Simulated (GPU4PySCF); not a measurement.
Al2(mu-NH2)2(OMe)4 (C₄H₁₆Al₂N₂O₄), SMILES C[O][Al]([NH2])[O]C.C[O][Al]([NH2])[O]C (of the two monomers; the molecule is their bridged dimer), neutral, multiplicity 1.

Geometry: B3LYP-D3(BJ)/def2-TZVP. The isomer is the one that the SMILES or the coordinates give; other isomers of the formula were not compared. One conformer was computed; it need not be the lowest.

Two levels are set side by side: PBE/def2-TZVPD (GPU4PySCF) and CAM-B3LYP/def2-TZVPD (GPU4PySCF). Same geometry, gas phase. Differences are taken from unrounded values.

```json
[
 {"quantity": "orbital gap (eV)", "CAM-B3LYP": "9.08"},
 {"quantity": "highest occupied level (eV)", "CAM-B3LYP": "-8.86"},
 {"quantity": "lowest empty level (eV)", "CAM-B3LYP": "0.22"},
 {"quantity": "mean polarisability (bohr³)", "CAM-B3LYP": "124.1"}
]
```

Task: What does PBE give, and how far is it from CAM-B3LYP? (The exact figures need the calculation; the answer reports its results.)

Result: 
```tsv
quantity	PBE	PBE minus CAM-B3LYP
orbital gap (eV)	4.80	-4.28
highest occupied level (eV)	-5.87	2.99
lowest empty level (eV)	-1.07	-1.29
mean polarisability (bohr³)	134.2	10.1
```

Without exact exchange PBE keeps part of each electron's self-repulsion, which lifts occupied levels and narrows the gap. Loosely held outer electrons make PBE densities more polarisable. Differences between two approximate levels are no errors against the true value.
